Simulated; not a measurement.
Cl2MoO2, charge +1, doublet, at a GFN2-xTB geometry (such geometries of metal compounds can be far from the true shape) (the multiplicity is a formal guess) (core potentials on Mo). Base run: CAM-B3LYP/def2-SVP run with an electronic-structure code.

Geometry (Å):
```xyz
5

Mo     0.2829    -0.0523     0.0935
O      1.4804    -0.5901    -0.9070
O      0.7760     0.1728     1.6524
Cl    -0.4539     1.8044    -0.6628
Cl    -1.3069    -1.4788     0.0811
```
Charge +1, spin multiplicity 2.
Orbitals are unrestricted.
All else is at the program's defaults.
Base energy -1138.29528 Eh.

Each row names what was changed in the base input (with any setting that the change needs).

```csv
change,ΔE vs base (eV),<S^2>
base,0.00,0.813
charge = 1; multiplicity = 6,8.80,8.780
charge = 2; multiplicity = 1,19.92,0.000
charge = 3; multiplicity = 2,42.38,1.842
reference = restricted open-shell,0.25,0.750
charge = 1; multiplicity = 4,…,…
charge = 0; multiplicity = 1,-11.91,0.000
charge = 1; multiplicity = 4; reference = restricted open-shell,…,3.750
charge = 2; multiplicity = 3,18.17,2.119
```

### Question
Fill in the missing entries.

### Answer

- charge = 1; multiplicity = 4, ΔE vs base (eV): 3.78
- charge = 1; multiplicity = 4, <S^2>: 3.795
- charge = 1; multiplicity = 4; reference = restricted open-shell, ΔE vs base (eV): 4.03

All states are at the same geometry, so the differences are vertical. Another spin state of an ion may lie lower. Anions depend strongly on diffuse functions, and one that lies above the neutral species isn't bound at this level. A row whose <S^2> is well above S(S+1) is a mixture of spin states.
